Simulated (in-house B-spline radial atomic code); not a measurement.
Successive ionisation energies of plutonium; each step leads to the configuration of the next row (after the last: [Ne] 3s1). Dirac energy differences include first-order Breit, QED and recoil terms. NIST's values go from ground level to ground level; the uncertainty of those that are theory runs from under 0.1 % in few-electron ions to several per cent in heavy many-electron ones. Computed with an all-electron radial atomic-structure program (B-spline basis): Dirac-Hartree-Fock, jj configuration that fills j = l - 1/2 first, finite nuclei.

A number in brackets counts the electrons of a j subshell.

```json
{"ion": "Pu69+", "configuration": "[Ar] 3d3/2(4) 3d5/2(3)", "ionisation energy (eV)": "8353.3", "tabulated value (eV)": "8360", "tabulated kind": "tabulated theory", "computed minus tabulated (eV)": "-7", "highest orbital": "3d5/2", "largest mean radius (bohr)": "0.14582"}
{"ion": "Pu70+", "configuration": "[Ar] 3d3/2(4) 3d5/2(2)", "ionisation energy (eV)": "8532.6", "tabulated value (eV)": "8540", "tabulated kind": "tabulated theory", "computed minus tabulated (eV)": "-7", "highest orbital": "3d5/2", "largest mean radius (bohr)": "0.14519"}
{"ion": "Pu71+", "configuration": "[Ar] 3d3/2(4) 3d5/2(1)", "ionisation energy (eV)": "8713.6", "tabulated value (eV)": "8710", "tabulated kind": "tabulated theory", "computed minus tabulated (eV)": "4", "highest orbital": "3d5/2", "largest mean radius (bohr)": "0.14457"}
{"ion": "Pu72+", "configuration": "[Ar] 3d3/2(4)", "ionisation energy (eV)": "9129.6", "tabulated value (eV)": "9130", "tabulated kind": "tabulated theory", "computed minus tabulated (eV)": "0", "highest orbital": "3d3/2", "largest mean radius (bohr)": "0.14396"}
{"ion": "Pu73+", "configuration": "[Ar] 3d3/2(3)", "ionisation energy (eV)": "9319.6", "tabulated value (eV)": "9310", "tabulated kind": "tabulated theory", "computed minus tabulated (eV)": "10", "highest orbital": "3d3/2", "largest mean radius (bohr)": "0.14327"}
{"ion": "Pu74+", "configuration": "[Ar] 3d3/2(2)", "ionisation energy (eV)": "9511.3", "tabulated value (eV)": "9520", "tabulated kind": "tabulated theory", "computed minus tabulated (eV)": "-9", "highest orbital": "3d3/2", "largest mean radius (bohr)": "0.1426"}
{"ion": "Pu75+", "configuration": "[Ar] 3d3/2(1)", "ionisation energy (eV)": "9704.6", "tabulated value (eV)": "9700", "tabulated kind": "tabulated theory", "computed minus tabulated (eV)": "5", "highest orbital": "3d3/2", "largest mean radius (bohr)": "0.14192"}
{"ion": "Pu76+", "configuration": "[Ne] 3s2 3p6", "ionisation energy (eV)": "10227.5", "tabulated value (eV)": "10230", "tabulated kind": "tabulated theory", "computed minus tabulated (eV)": "-2", "highest orbital": "3p3/2", "largest mean radius (bohr)": "0.14125"}
{"ion": "Pu77+", "configuration": "[Ne] 3s2 3p1/2(2) 3p3/2(3)", "ionisation energy (eV)": "10393.9", "tabulated value (eV)": "10390", "tabulated kind": "tabulated theory", "computed minus tabulated (eV)": "4", "highest orbital": "3p3/2", "largest mean radius (bohr)": "0.14067"}
{"ion": "Pu78+", "configuration": "[Ne] 3s2 3p1/2(2) 3p3/2(2)", "ionisation energy (eV)": "10561.2", "tabulated value (eV)": "10570", "tabulated kind": "tabulated theory", "computed minus tabulated (eV)": "-9", "highest orbital": "3p3/2", "largest mean radius (bohr)": "0.14013"}
{"ion": "Pu79+", "configuration": "[Ne] 3s2 3p1/2(2) 3p3/2(1)", "ionisation energy (eV)": "10729.5", "tabulated value (eV)": "10730", "tabulated kind": "tabulated theory", "computed minus tabulated (eV)": "0", "highest orbital": "3p3/2", "largest mean radius (bohr)": "0.1396"}
{"ion": "Pu80+", "configuration": "[Ne] 3s2 3p1/2(2)", "ionisation energy (eV)": "12062.9", "tabulated value (eV)": "12060", "tabulated kind": "tabulated theory", "computed minus tabulated (eV)": "3", "highest orbital": "3p1/2", "largest mean radius (bohr)": "0.13322"}
{"ion": "Pu81+", "configuration": "[Ne] 3s2 3p1/2(1)", "ionisation energy (eV)": "12261.3", "tabulated value (eV)": "12260", "tabulated kind": "tabulated theory", "computed minus tabulated (eV)": "1", "highest orbital": "3p1/2", "largest mean radius (bohr)": "0.1328"}
{"ion": "Pu82+", "configuration": "[Ne] 3s2", "ionisation energy (eV)": "12656.5", "tabulated value (eV)": "12660", "tabulated kind": "tabulated theory", "computed minus tabulated (eV)": "-4", "highest orbital": "3s1/2", "largest mean radius (bohr)": "0.13239"}
```

Timing: 15 timed runs behind this needed 0.14 to 0.41 s of wall time each (median 0.29 s), on one thread (processor not recorded).
